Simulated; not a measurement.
Basis-set extrapolation for C$_{5}$H$_{7}$BCl$_{2}$O$_{2}$, SMILES `CC1=CC(C)=[O+][B-](Cl)(Cl)O1` (PBE0-D4/def2-TZVP geometry, frozen core, the Gaussian-basis code of the program). Multiplicity 1, RHF reference.

```json
{"": "HF", "def2-TZVPP": "-1287.155273", "def2-QZVPP": "-1287.196579"}
{"": "MP2 correlation", "def2-TZVPP": "-1.746050", "def2-QZVPP": "-1.880873"}
{"": "CCSD(T) correlation", "def2-TZVPP": "-1.890432", "def2-QZVPP": "not run"}
```

Energies in hartree. Use E(X) = E(∞) + A·exp(−7.88·√X) for Hartree–Fock and E(X) = E(∞) + B·X^(−2.97) for correlation, with X = 3 and 4, and add CCSD(T) minus MP2 of the smaller set to the MP2 limit.

What is the CCSD(T) energy at the basis-set limit?

HF limit: -1287.196579 + (-0.041306) × 0.13774 = -1287.20227. MP2 limit: -1.880873 + (-0.134823) × 0.74074 = -1.98074. Higher-order term: -1.890432 − (-1.746050) = -0.14438. Total: -1289.32739 hartree, 7.67 eV below CCSD(T)/def2-TZVPP.

Wall-clock times of runs on this molecule (17 atoms): PBE0-D4/def2-TZVPP single point, 12 s; PBE0-D4/def2-TZVP relaxation, 31 s. They ran on one NVIDIA H100 GPU, with 5 threads of AMD EPYC 7R13. The hosts and some GPUs were shared, so the times are rough. The program was a development build.
